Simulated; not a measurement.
Question: All-electron atom: Fm0.8+ in [Kr] 4d10 4f14 5s(up 1, down 0.2) 5p6 5d10 5f12 6s2 6p6 7s2 (fractional occupations, a model configuration). All-electron calculation, scalar-relativistic Kohn-Sham, PBEsol, spin-polarised, spherical densities, point nucleus; open shells are filled with parallel spins first (spin-orbit coupling, left out, can overturn this in heavy ions). Program: a radial shooting solver on a logarithmic mesh with Libxc functionals. Some entries of the table are withheld. Estimate them.

orbital  occ.  eigenvalue (eV)  <r^2> (bohr^2)
1s up       1        -142970.0       0.0002039
1s down     1        -142969.6       0.0002039
2s up       1        -27639.63        0.003014
2s down     1        -27639.37        0.003014
2p up       3        -22159.88        0.002845
2p down     3        -22159.63        0.002845
3s up       1        -7170.416         0.01937
3s down     1        -7169.868         0.01937
3p up       3        -5680.197         0.02162
3p down     3        -5679.630         0.02162
3d up       5        -4563.848         0.01815
3d down     5        -4563.347         0.01815
4s up       1        -1923.717         0.08784
4s down     1        -1923.157         0.08783
4p up       3        -1439.367          0.1054
4p down     3        -1438.793          0.1054
4d up       5        -1014.119          0.1139
4d down     5        -1013.464          0.1138
4f up       7        -583.9473          0.1076
4f down     7        -583.1783          0.1075
5s up       1        -453.1538          0.3563
5s down   0.2        -451.0493          0.3562
5p up       3        -297.0562          0.4608
5p down     3        -294.9323          0.4611
5d up       5        -150.4925          0.6181
5d down     5        -148.4885          0.6196
6s up       1         -70.7552           1.701
6s down     1         -69.6030           1.714
6p up       3         -34.2596           2.763
6p down     3         -33.4894           2.804
5f up       7         -16.7959           1.351
5f down     5         -15.2621           1.398
7s up       1          -9.6335             (1)
7s down     1          -9.5341             (2)

Answer: 
(1) 7s up <r^2> (bohr^2): 12.62
(2) 7s down <r^2> (bohr^2): 12.79

The calculation behind this took 0.43 s (wall time) on one thread (processor not recorded).
